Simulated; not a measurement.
Consider the formal exchange of groups at a C–S bond: `C=CSC(F)(F)F` + `C=CC` → `C=C/C=C/C` + `FC(F)(F)S`.

Isolated molecules relaxed with PBE0-D4/def2-TZVP; ΔE leaves out vibrations. CCSD(T)/CBS adds triple-zeta CCSD(T) − MP2 to the extrapolated MP2 energy (def2 sets, frozen cores). DFT in def2-TZVPP. B3LYP here is the variant with VWN-RPA as its local correlation; programs differ in this. Each species was taken in one conformer, which may not be the lowest.

`C=CSC(F)(F)F`:

Cartesian coordinates in Å:
```
C -1.453 -0.026 0.626
C -0.313 0.161 1.276
S 1.337 0.214 0.707
C 1.170 -0.061 -1.070
F 0.448 0.877 -1.682
F 2.399 -0.036 -1.582
F 0.622 -1.238 -1.370
H -2.381 -0.022 1.184
H -1.517 -0.186 -0.441
H -0.312 0.317 2.352
```

`C=CC`:

```xyz
9

C    -1.287    0.341    0.384
C    -0.243    0.234   -0.426
C     1.068   -0.371   -0.060
H    -1.248   -0.022    1.407
H    -2.216    0.792    0.057
H    -0.330    0.613   -1.443
H     1.305   -1.217   -0.713
H     1.881    0.353   -0.179
H     1.070   -0.723    0.973
```

`C=C/C=C/C`:

Cartesian coordinates in Å:
```
C -1.355 -0.609 -2.204
C -0.367 -0.054 -1.501
C -0.235 -0.144 -0.063
C 0.758 0.414 0.631
C 0.918 0.338 2.107
H -1.409 -0.512 -3.281
H -2.141 -1.177 -1.719
H 0.405 0.509 -2.022
H -1.004 -0.706 0.465
H 1.518 0.972 0.086
H 0.925 1.337 2.556
H 1.872 -0.129 2.377
H 0.114 -0.238 2.568
```

`FC(F)(F)S`:

Cartesian coordinates in Å:
```
F -1.201 -0.107 1.163
C -0.315 0.197 0.217
F 0.423 1.219 0.652
F -0.982 0.629 -0.853
S 0.668 -1.278 -0.122
H 1.408 -0.660 -1.057
```

```csv
level,ΔE (kcal/mol),difference from CCSD(T)/CBS
PBE-D4,-7.5,0.0
r2SCAN-D4,-7.8,-0.3
PBE0-D4,-8.1,-0.6
B3LYP-D4,-7.8,-0.3
ωB97X-V,-7.0,0.5
ωB97M-V,-7.1,0.4
B2PLYP,-8.3,-0.8
PBE,-8.1,-0.6
r2SCAN,-7.9,-0.4
PBE0,-8.6,-1.1
B3LYP,-8.8,-1.3
HF/def2-TZVPP,-9.8,-2.3
MP2/def2-TZVPP,-8.2,-0.7
SCS-MP2/def2-TZVPP,-8.2,-0.7
CCSD/def2-TZVPP,-8.3,-0.8
CCSD(T)/def2-TZVPP,-8.0,-0.5
HF/def2-QZVPP,-9.8,-2.3
MP2/def2-QZVPP,-7.9,-0.4
SCS-MP2/def2-QZVPP,-7.9,-0.4
HF/CBS(def2),-9.8,-2.3
MP2/CBS(def2),-7.7,-0.2
CCSD/CBS(def2),-7.8,-0.3
CCSD(T)/CBS,-7.5,0
```

Largest T1 diagnostic among the species: 0.013.

In def2-TZVPP, CCSD(T) changes the Hartree–Fock value by +1.7 kcal/mol (the triples alone add +0.3 kcal/mol) and MP2 changes it by +1.6 kcal/mol. The D4 term adds +1.0 kcal/mol with B3LYP and +0.5 kcal/mol with PBE0; it sums over pairs of atoms, weighted by their polarisabilities, and B3LYP, whose exchange is more repulsive, gets the larger term.

CCSD(T)/CBS has its own doubt, a few kJ/mol and more with outer-core shells, so smaller differences from it don't rank the levels.

Wall times of runs on species here (6 to 13 atoms): PBE-D4/def2-TZVPP single point (4 runs), 1.1 to 9.6 s each on 2 to 4 threads; B3LYP-D4/def2-TZVPP single point (4 runs), 1.4 to 12 s each on 2 to 4 threads; B97M-V/def2-TZVPP single point (3 runs), 3.1 to 8.5 s each on 2 to 4 threads; wB97M-V/def2-TZVPP single point (4 runs), 3.3 to 23 s each on 2 to 4 threads; PBE0-D4/def2-TZVP relaxation (4 runs), 13 to 23 s each on 2 to 4 threads, plus one NVIDIA H100 GPU for one of the runs; PBE0-D4/def2-TZVP vibrational analysis (3 runs), 38 s to 2.5 min each on 2 to 4 threads. They ran on AMD EPYC 7R13 or Arm Neoverse V1 (where recorded). Some hosts and some GPUs were shared, and the program was a development build.
